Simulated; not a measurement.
cis-[Ti(NCS)2(en)2]+ (C₆H₁₆N₆S₂Ti⁺), 31 atoms. Hardware: 2 threads of AMD EPYC 7R13 on a shared host and a share (18 GiB) of an NVIDIA H100 80GB HBM3.

Correlated methods freeze 27 core orbitals; core or outer-core shells of Ti are correlated, in sets that lack core-valence functions. Single mean-field runs in def2-TZVP are fitted with def2-universal-jkfit.

**Question.** How many basis functions does each of these runs have, and roughly what does it cost? RPA@PBE/def2-SVP, charge 1 doublet, energy, from earlier orbitals; HF/STO-3G, charge 1 doublet, energy; PBE-QIDH/def2-TZVP, charge 1 doublet, energy, from earlier orbitals; PBE-D4/def2-SVP, charge 1 doublet, energy, from earlier orbitals; PBE-D4/def2-TZVP, charge 1 doublet, energy and forces, from earlier orbitals; PBE0-D4/def2-SVP, charge 1 doublet, energy, from earlier orbitals; PBE-D4/def2-SVP, charge 1 doublet, energy with a search over starts; r2SCAN-D4/def2-SVP, charge 1 doublet, relaxation, 13 steps; MP2/def2-SVP, charge 1 doublet, energy, from earlier orbitals; PBE0-D4/def2-TZVP, charge 1 doublet, energy, from earlier orbitals; r2SCAN-D4/def2-TZVP, charge 1 doublet, energy, from earlier orbitals.

**Answer.** Other jobs shared the machine, so times can vary by a factor of up to 3.

```
                                                                         run  functions  fitting or Cholesky vectors  wall time  peak host memory (GiB)
          PBE0-D4/def2-TZVP, charge 1 doublet, energy, from earlier orbitals        587                         1720        6 s                     1.2
                                         HF/STO-3G, charge 1 doublet, energy        112                         1548        6 s                    0.78
PBE-D4/def2-TZVP, charge 1 doublet, energy and forces, from earlier orbitals        587                         1720      6.5 s                     1.2
               MP2/def2-SVP, charge 1 doublet, energy, from earlier orbitals        315                         3234        7 s                    0.93
        r2SCAN-D4/def2-TZVP, charge 1 doublet, energy, from earlier orbitals        587                         1720        8 s                     1.4
            PBE-D4/def2-SVP, charge 1 doublet, energy, from earlier orbitals        315                         3698      8.5 s                     1.1
           PBE0-D4/def2-SVP, charge 1 doublet, energy, from earlier orbitals        315                         3234        9 s                     1.1
           RPA@PBE/def2-SVP, charge 1 doublet, energy, from earlier orbitals        315                         3234        9 s                     1.7
         PBE-D4/def2-SVP, charge 1 doublet, energy with a search over starts        315                         3698       10 s                     1.1
         PBE-QIDH/def2-TZVP, charge 1 doublet, energy, from earlier orbitals        587                         1720       14 s                     2.8
                  r2SCAN-D4/def2-SVP, charge 1 doublet, relaxation, 13 steps        315                         3698       73 s                     1.1
```
